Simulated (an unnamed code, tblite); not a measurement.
Cost and result up the ladder for Au(pzH)F (C3H4AuFN2) (11 atoms). The state is a singlet with charge 0. Geometry: PBE-D4/def2-SVP.

```xyz
11

Au   -1.642    0.570   -1.947
N    -0.420    0.072   -0.441
C    -0.419   -0.997    0.381
C     0.652   -0.907    1.295
C     1.303    0.284    0.979
N     0.629    0.835   -0.063
H    -1.188   -1.768    0.266
H     0.917   -1.617    2.083
H     2.182    0.774    1.411
H     0.810    1.707   -0.564
F    -2.825    1.045   -3.400
```

The unnamed code on 4 threads of Intel Xeon on a shared host; xTB runs through tblite. Times are rough, summed over both states, and most runs start from the orbitals of an earlier one. r2SCAN0-D4/def2-TZVP serves as the yardstick here, not as an exact answer. Differences are given only for rows in sets of like size (and for xTB, whose basis is part of the method), since another set adds its own error. The other state is a doublet.

In the def2 sets Au takes a core potential; there is no spin–orbit coupling. The xTB rows come from tblite. Correlated methods freeze 6 core orbitals; core or outer-core shells of Au are correlated, in sets that lack core-valence functions. The rows differ in basis, and correlated rows in double-zeta sets carry the largest basis error.

Correlated methods converge slowly with the basis, most of all in double-zeta sets.

Raw xTB energies of ions are shifted by several eV.

```json
{"level": "GFN1-xTB", "functions": "41", "wall time": "–", "vertical IE (eV)": "13.78", "difference from r2SCAN0-D4/def2-TZVP (eV)": "4.57", "remarks": "–"}
{"level": "GFN2-xTB", "functions": "37", "wall time": "–", "vertical IE (eV)": "13.64", "difference from r2SCAN0-D4/def2-TZVP (eV)": "4.43", "remarks": "–"}
{"level": "PBE-D4/def2-TZVP", "functions": "250", "wall time": "15 s", "vertical IE (eV)": "8.80", "difference from r2SCAN0-D4/def2-TZVP (eV)": "-0.41", "remarks": "–"}
{"level": "PBE0-D4/def2-TZVP (with forces)", "functions": "250", "wall time": "63 s", "vertical IE (eV)": "9.14", "difference from r2SCAN0-D4/def2-TZVP (eV)": "-0.07", "remarks": "–"}
{"level": "r2SCAN0-D4/def2-TZVP", "functions": "250", "wall time": "66 s", "vertical IE (eV)": "9.21", "difference from r2SCAN0-D4/def2-TZVP (eV)": "0.00", "remarks": "–"}
{"level": "CCSD(T)/def2-SVP", "functions": "136", "wall time": "6.6 min", "vertical IE (eV)": "9.29", "difference from r2SCAN0-D4/def2-TZVP (eV)": "–", "remarks": "test for broken spin undecided (singlet)"}
```
